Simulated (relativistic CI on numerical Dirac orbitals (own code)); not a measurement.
Inner-shell lines of I XLII

Method of calculation: Dirac-Coulomb-Breit CI, separate exchange-only KLI orbitals for each configuration, QED by a radiative potential, valence Slater integrals scaled by 0.9 (own radial code, finite nucleus).

Configurations in the expansion (outside the closed core 1s2 2s2): 2p6.3s2, 2p5.3s2.3d, 2p5.3s2.4s, 2p5.3s2.4d, 2p5.3s.3p.3d, 2p6.3s.3p, 2p5.3s.3p.4s. Levels of other configurations are missing.

The table holds the strongest lines. The upper levels have an inner-shell vacancy. Auger decay, open to those above the ionisation limit, is not computed, and radiative decays to configurations outside the model are missing too. Absolute energies can be off by a few tenths of a per cent, and at this charge the scaling can make term splittings too narrow, so close lines can change order. LS names give the leading component, which can be well under half, for lower levels too. Brackets number the levels in order of energy.

```csv
E (eV),Upper,Lower,A (s⁻¹),gA (s⁻¹)
4315.8,2p5.3s.3p.3d 3D_2 [41],2p6.3s.3p 3P°_1 [3],5.20e+14,2.60e+15
4317.8,2p5.3s.3p.3d 3D_1 [40],2p6.3s.3p 3P°_0 [2],5.52e+14,1.65e+15
4318.6,2p5.3s.3p.3d 3D_3 [82],2p6.3s.3p 3P°_2 [4],3.40e+14,2.38e+15
4318.8,2p5.3s.3p.3d 3D_1 [43],2p6.3s.3p 3P°_1 [3],5.67e+14,1.70e+15
4318.9,2p5.3s.3p.3d 1D_2 [94],2p6.3s.3p 1P°_1 [5],4.12e+14,2.06e+15
4321.9,2p5.3s.3p.3d 3P_2 [84],2p6.3s.3p 3P°_2 [4],4.57e+14,2.28e+15
4322.1,2p5.3s.3p.3d 1P_1 [95],2p6.3s.3p 1P°_1 [5],5.95e+14,1.78e+15
4323.0,2p5.3s2.3d 1P°_1 [13],2p6.3s2 1S_0 [1],5.93e+14,1.78e+15
4324.1,2p5.3s.3p.3d 1D_2 [96],2p6.3s.3p 1P°_1 [5],1.36e+14,6.79e+14
4324.3,2p5.3s.3p.3d 3P_1 [85],2p6.3s.3p 3P°_2 [4],3.13e+14,9.38e+14
4589.5,2p5.3s.3p.3d 3D_1 [104],2p6.3s.3p 3P°_0 [2],2.56e+14,7.67e+14
4592.1,2p5.3s.3p.3d 3D_3 [125],2p6.3s.3p 3P°_2 [4],1.98e+14,1.39e+15
4594.5,2p5.3s.3p.3d 3P_2 [126],2p6.3s.3p 3P°_2 [4],3.73e+14,1.86e+15
4596.6,2p5.3s.3p.3d 5P_1 [127],2p6.3s.3p 3P°_2 [4],3.91e+14,1.17e+15
4599.5,2p5.3s.3p.3d 1D_2 [141],2p6.3s.3p 1P°_1 [5],3.11e+14,1.56e+15
4601.2,2p5.3s2.3d 3D°_1 [99],2p6.3s2 1S_0 [1],3.98e+14,1.19e+15
4601.3,2p5.3s.3p.3d 1P_1 [142],2p6.3s.3p 1P°_1 [5],3.36e+14,1.01e+15
4605.6,2p5.3s.3p.3d 3D_2 [114],2p6.3s.3p 3P°_1 [3],1.55e+14,7.73e+14
4613.1,2p5.3s.3p.3d 3D_3 [134],2p6.3s.3p 3P°_2 [4],1.46e+14,1.02e+15
5565.0,2p5.3s2.4d 1P°_1 [165],2p6.3s2 1S_0 [1],2.32e+14,6.96e+14
```

Run time: the run behind this took 0.36 s of wall time on one thread (processor not recorded).
